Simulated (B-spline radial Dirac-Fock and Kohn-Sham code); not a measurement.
## The Og atom: differential elastic cross section for electrons at 15 keV

Level of theory: relativistic (Dirac) partial waves in the static field of the Dirac-Fock atom with Furness-McCarthy exchange, without polarisation or absorption potentials; a B-spline atomic structure program.

The run's input, task.json:

```json
{"items": [{
  "Z": 118,
  "q": 0,
  "cfg": [[1, 0, 2], [2, 0, 2], [2, 1, 6], [3, 0, 2], [3, 1, 6], [3, 2, 10], [4, 0, 2], [4, 1, 6], [4, 2, 10], [4, 3, 14], [5, 0, 2], [5, 1, 6], [5, 2, 10], [5, 3, 14], [6, 0, 2], [6, 1, 6], [6, 2, 10], [7, 0, 2], [7, 1, 6]],
  "A": 295,
  "rrms": 6.1352,
  "do": "elastic",
  "energies": [[15000.0, 0]],
  "theta": [5, 10, 15, 20, 25, 30, 35, 40, 45, 50, 55, 60, 65, 70, 75, 80, 85, 90, 95, 100, 105, 110, 115, 120, 125, 130, 135, 140, 145, 150, 155, 160, 165, 170, 175]
}]}
```

Run with: `python xray2_run.py task.json out`

| θ (°) | dσ/dΩ (a₀²/sr) | Sherman function |
| --- | --- | --- |
| 5 | 23.3 | 0.000 |
| 10 | 3.06 | -0.002 |
| 15 | 0.951 | -0.008 |
| 20 | 0.420 | -0.005 |
| 25 | 0.216 | 0.017 |
| 30 | 0.124 | 0.049 |
| 35 | 0.0786 | 0.068 |
| 40 | 0.0532 | 0.051 |
| 45 | 0.0384 | -0.008 |
| 50 | 0.0295 | -0.095 |
| 55 | 0.0240 | -0.175 |
| 60 | 0.0204 | -0.216 |
| 65 | 0.0179 | -0.202 |
| 70 | 0.0159 | -0.137 |
| 75 | 0.0141 | -0.034 |
| 80 | 0.0123 | 0.093 |
| 85 | 0.0105 | 0.232 |
| 90 | 0.00862 | 0.374 |
| 95 | 0.00687 | 0.507 |
| 100 | 0.00532 | 0.608 |
| 105 | 0.00406 | 0.630 |
| 110 | 0.00319 | 0.495 |
| 115 | 0.00278 | 0.156 |
| 120 | 0.00285 | -0.265 |
| 125 | 0.00341 | -0.552 |
| 130 | 0.00440 | -0.648 |
| 135 | 0.00577 | -0.625 |
| 140 | 0.00743 | -0.553 |
| 145 | 0.00926 | -0.468 |
| 150 | 0.0112 | -0.385 |
| 155 | 0.0130 | -0.308 |
| 160 | 0.0147 | -0.237 |
| 165 | 0.0161 | -0.173 |
| 170 | 0.0172 | -0.113 |
| 175 | 0.0179 | -0.056 |

The total elastic cross section is 3.81 a₀², the first transport cross section 0.148 a₀² and the second, weighted with (3/2) sin²θ, 0.235 a₀². The mean deflection is ⟨1 − cos θ⟩ = 0.0389, and 1.1 % of the collisions scatter beyond 90°.

On this grid of angles the cross section has a minimum near 115°.

Phase shifts modulo π (rad) for κ = −1 to −5: -0.387, 0.438, -0.999, 1.068, 0.271.

Values without a named source are computed, but for edge energies of neutral atoms, which are taken from tables.
